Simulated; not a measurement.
One change: `C=C[SiH]1CN1` becomes `Cl[SiH]1CN1`.

PBE0-D4/def2-TZVP geometries, multiplicity 1. Each molecule was computed in one conformer, which needn't be the lowest.

| property | `C=C[SiH]1CN1` |
| --- | --- |
| HOMO–LUMO gap (B3LYP/def2-TZVPP) / eV | 5.21 |
| HOMO–LUMO gap (PBE/def2-TZVPP) / eV | 3.50 |
| LUMO energy (ωB97M-V/def2-TZVPP) / eV | 1.08 |
| HOMO energy (B3LYP/def2-TZVPP) / eV | -6.33 |
| LUMO energy (PBE0/def2-TZVPP) / eV | -0.91 |
| LUMO energy (B3LYP/def2-TZVPP) / eV | -1.12 |

(1) What does the change do to each property? (Estimate.)

Results:

(1) The program gave:
```json
{"property": "HOMO–LUMO gap (B3LYP/def2-TZVPP) / eV", "`Cl[SiH]1CN1`": "6.69", "shift": "1.48"}
{"property": "HOMO–LUMO gap (PBE/def2-TZVPP) / eV", "`Cl[SiH]1CN1`": "5.00", "shift": "1.50"}
{"property": "LUMO energy (ωB97M-V/def2-TZVPP) / eV", "`Cl[SiH]1CN1`": "1.80", "shift": "0.72"}
{"property": "HOMO energy (B3LYP/def2-TZVPP) / eV", "`Cl[SiH]1CN1`": "-6.83", "shift": "-0.50"}
{"property": "LUMO energy (PBE0/def2-TZVPP) / eV", "`Cl[SiH]1CN1`": "0.08", "shift": "0.99"}
{"property": "LUMO energy (B3LYP/def2-TZVPP) / eV", "`Cl[SiH]1CN1`": "-0.14", "shift": "0.98"}
```

With PBE0 the HOMO falls by 0.51 eV and the LUMO rises by 0.99 eV, so the gap widens by about 1.50 eV. PBE moves the HOMO by -0.43 eV and ωB97M-V by -0.55 eV.

B3LYP here is the variant with VWN-RPA as its local correlation; programs differ in this.

Positive LUMOs are unbound, so they and the gaps depend on the basis.

Wall times of runs on species here (8 to 12 atoms): PBE0-D4/def2-TZVPP single point (2 runs), 2.3 to 3.6 s each on 2 to 4 threads; B97M-V/def2-TZVPP single point, 8 s on 2 threads; PBE0-D4/def2-TZVP relaxation (2 runs), 37 to 60 s each on 2 to 4 threads; PBE0-D4/def2-TZVP vibrational analysis, 2.3 min on 2 threads. They ran on Intel Xeon Platinum 8259CL or Intel Xeon Platinum 8488C. The hosts were shared with other jobs. The program was a development build.
